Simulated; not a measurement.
# Relative stability

Two relaxed structures of CH4B2Cl (charge -1), singlet (PBE0-D4/def2-TZVPD; forces vanish, vibrations not checked).

A:

```tsv
atom	x (Å)	y (Å)	z (Å)
B1	-0.3188	1.3502	-0.2123
B2	-0.1441	-0.2859	-0.3855
C3	0.4856	-1.1058	0.6326
Cl4	-0.7765	-1.1305	-1.9514
H5	-0.8277	2.1106	-1.0102
H6	0.0869	1.8932	0.7961
H7	0.8600	-0.6458	1.5473
H8	0.6346	-2.1861	0.5835
```

B:

B1  (-0.311, 1.280, -0.220)
B2  (0.491, -1.070, 0.656)
C3  (-0.139, -0.183, -0.343)
Cl4  (-0.759, -0.961, -1.864)
H5  (-0.834, 1.975, -1.063)
H6  (0.094, 1.818, 0.785)
H7  (0.911, -0.572, 1.676)
H8  (0.614, -2.267, 0.519)
(Å)

Computed with an electronic-structure code (basis: def2-TZVPPD); correlated methods freeze the cores. B3LYP uses VWN-RPA correlation.

Problem. Which structure is lower at CCSD(T), and by how much? (An estimate is asked for; the value comes from the calculation.)

Solution. Computed: A, by 32.9 kJ/mol (electronic energy, against the other). By their contacts, A is CH₄B₂Cl ([BH2][B]([CH2])[Cl]), total charge -1 and B is CH₄B₂Cl ([BH2][C]([BH2])[Cl]), total charge -1.

All methods give the same order:

| method | E(B) − E(A) (kJ/mol) |
| --- | --- |
| PBE-D4 | 27.8 |
| r2SCAN-D4 | 28.3 |
| PBE0-D4 | 26.6 |
| B3LYP-D4 | 24.0 |
| wB97M-V | 20.5 |
| HF | 22.6 |
| MP2 | 28.3 |
| CCSD | 31.7 |
| CCSD(T) | 32.9 |

The T1 diagnostic stays at or below 0.017. The restricted Hartree–Fock reference is unstable towards an unrestricted one at one or more of these structures.

Labels in which every atom is bracketed show which atoms are joined, not bond orders.

For scale, one of the runs: CCSD(T)/def2-TZVPPD, 230 basis functions, launched by `dft run in.yaml --threads 2 --pin off --events-out ev --progress --plain --max-ram 4352MiB`. Time: 100 s of wall clock on 2 CPU threads of an Arm Neoverse V2; the host was shared. Peak host memory: 3.8 GiB.
